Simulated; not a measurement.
Species: neutral sulfur. Configuration: [Ne] 3s2 3p4. All-electron calculation, non-relativistic Kohn-Sham, RPBE, spin-unpolarised, spherical densities, point nucleus. Program: a radial shooting solver on a logarithmic mesh with Libxc functionals.

Radial electron density D(r) = 4 pi r^2 rho(r):

| r (bohr) | D(r) (e/bohr) |
|---|---|
| 0.005819 | 0.9450 |
| 0.007456 | 1.473 |
| 0.009479 | 2.231 |
| 0.01215 | 3.363 |
| 0.01557 | 4.951 |
| 0.01979 | 6.993 |
| 0.02536 | 9.618 |
| 0.03249 | 12.59 |
| 0.04164 | 15.50 |
| 0.05294 | 17.61 |
| 0.06784 | 18.32 |
| 0.08693 | 17.17 |
| 0.1114 | 14.69 |
| 0.1416 | 12.51 |
| 0.1815 | 12.26 |
| 0.2325 | 14.46 |
| 0.298 | 17.14 |
| 0.3788 | 17.30 |
| 0.4855 | 13.63 |
| 0.6221 | 8.054 |
| 0.7908 | 4.086 |
| 1.013 | 2.930 |
| 1.299 | 3.407 |
| 1.664 | 3.442 |
| 2.116 | 2.520 |
| 2.711 | 1.293 |
| 3.474 | 0.4743 |
| 4.452 | 0.1280 |
| 5.659 | 0.02479 |
| 7.252 | 0.002609 |

D(r) has 3 maxima, at r = 0.0662, 0.341, 1.49 bohr, and minima at 0.165, 1.01 bohr, inside which lie 2.19, 10.34 electrons.

Run time: the run behind this took 0.07 s of wall time on one thread of AMD EPYC 7R43. The host was shared with other jobs, which can slow a run.
